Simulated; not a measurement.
Species: the potassium ion K3+. Configuration: [Ne] 3s1.75 3p4 4f0.25 (fractional occupations, a model configuration). All-electron calculation, Dirac Kohn-Sham, OLYP, spin-unpolarised, spherical densities, point nucleus; open shells are shared between the two j in proportion to 2j + 1. Program: a radial shooting solver on a logarithmic mesh with Libxc functionals.

Unscreened Slater integrals over Kohn-Sham orbitals (cm^-1). Large and small components are both included.

integral,value
"F0(4f7/2,4f7/2)",43374
"F2(4f7/2,4f7/2)",23355
"F4(4f7/2,4f7/2)",15345
"F6(4f7/2,4f7/2)",11262
"F0(4f7/2,4f5/2)",43376
"F2(4f7/2,4f5/2)",23356
"F4(4f7/2,4f5/2)",15345
"G2(4f7/2,4f5/2)",23355
"G4(4f7/2,4f5/2)",15344
"G6(4f7/2,4f5/2)",11261
"F0(4f7/2,3p3/2)",55014
"F2(4f7/2,3p3/2)",9577.9
"G2(4f7/2,3p3/2)",3194.0
"G4(4f7/2,3p3/2)",2073.4
"F0(4f7/2,3p1/2)",55019
"G4(4f7/2,3p1/2)",2042.9
"F0(4f5/2,4f5/2)",43377
"F2(4f5/2,4f5/2)",23356
"F4(4f5/2,4f5/2)",15345
"F0(4f5/2,3p3/2)",55018
"F2(4f5/2,3p3/2)",9579.8
"G2(4f5/2,3p3/2)",3194.5
"G4(4f5/2,3p3/2)",2073.7
"F0(4f5/2,3p1/2)",55022
"G2(4f5/2,3p1/2)",3148.6
"F0(3p3/2,3p3/2)",154500
"F2(3p3/2,3p3/2)",78695
"F0(3p3/2,3p1/2)",154850
"G2(3p3/2,3p1/2)",78845
"F0(3p1/2,3p1/2)",155200

Run time: the calculation behind this needed 0.09 s of wall time on one thread (processor not recorded).
